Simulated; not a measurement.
Task: Charge is removed step by step from the 5s down level of the tellurium ion Te2+, starting from [Kr] 4d10 5s(up 1, down 1) 5p2. Method: scalar-relativistic Kohn-Sham, r2SCAN, spin-polarised, spherical densities, finite nucleus; open shells are filled with parallel spins first (spin-orbit coupling, left out, can overturn this in heavy ions); meta-GGA in the generalised Kohn-Sham scheme; Fermi nuclear charge, rms radius 4.7423 fm; computed with a radial shooting solver on a logarithmic mesh with Libxc functionals. At the starting occupation the eigenvalue is -31.719 eV. Estimate the energy to remove one whole electron from this level, the eigenvalue at the end, and how far E(n) bends from a straight line.

Result: Delta-SCF 36.052 eV; final eigenvalue -40.348 eV; the deviation from the straight line is -1.077 eV at 0.5 electron removed, the largest on the grid computed. Slater's transition state (half an electron removed) gives 36.078 eV. Integrating minus the eigenvalue over the occupation (Janak's theorem) gives 36.062 eV. In this scalar-relativistic scheme the density is built from large components alone, so the theorem holds only approximately. The mean slope of the eigenvalue, de/dn, is 8.63 eV per electron.

Cost: 11 timed runs behind this needed 0.25 to 0.27 s of wall time each (median 0.26 s), on one thread (processor not recorded).
